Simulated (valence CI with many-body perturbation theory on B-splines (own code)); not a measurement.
Values are calculated unless marked as measured or tabulated.
Level structure of Sg²³⁺

Level of theory: configuration interaction combined with many-body perturbation theory (CI+MBPT): five valence electrons over a frozen Dirac-Fock core [Xe] 4f14 5d10, radial functions for each j: 7 s, 7 p, 7 d, 7 f, 4 g, 2 h, with the one-electron correlation potential Σ1, the two-electron term Σ2, the three-electron term Σ3, Breit, model QED; selected CI, second order for the rest (own B-spline code, finite nucleus).

No measured levels were compared; by estimate terms of the open shell hold to a few per cent of their energy, and close levels can change places; configurations with another count of f electrons can be misplaced by thousands of cm⁻¹. Core correlation moves these levels by up to 14000 cm⁻¹, and in measured spectra 5 to 20 % of such shifts remained as error; rates that hang on mixing are uncertain with them. Among the levels kept, up to 380 cm⁻¹ of a level comes from second order outside the variational space, and about a tenth of that is noise between levels of different J, which matters for small intervals. The start configuration was taken from a lighter ion of the sequence.

Levels 46 to 51 of 51, with energies above the lowest level, (5f5/2^3 6s^2) J=9/2. "Leading %" is the weight of the configuration and term that name the level; weights of strongly mixed levels are sums over their largest components and can fall short. In the jj column 3d3/2^4 stands for four electrons in 3d with j = 3/2.

| No. | Configuration | Term | J | E (eV) | Leading % | g | Leading jj |
| --- | --- | --- | --- | --- | --- | --- | --- |
| 46 | 5f4 6s | 6F | 7/2 | 17.310 | 39 | 1.278 | 5f5/2^3 5f7/2 6s (86 %) |
| 47 | 5f3 6s2 | 2G° | 7/2 | 17.340 | 47 | 1.044 | 5f5/2 5f7/2^2 6s^2 (54 %) |
| 48 | 5f4 6s | 4I | 9/2 | 17.412 | 44 | 1.007 | 5f5/2^3 5f7/2 6s (95 %) |
| 49 | 5f4 6s | 6S | 5/2 | 17.559 | 34 | 1.552 | 5f5/2^3 5f7/2 6s (84 %) |
| 50 | 5f4 6s | 4K | 11/2 | 17.754 | 49 | 0.902 | 5f5/2^3 5f7/2 6s (90 %) |
| 51 | 5f4 6s | 6D | 1/2 | 17.948 | 43 | 2.726 | 5f5/2^4 6s (79 %) |

Timing: the run behind this took 27 min of wall time on one thread of Arm Neoverse V1. The host was shared, so the time is rough.
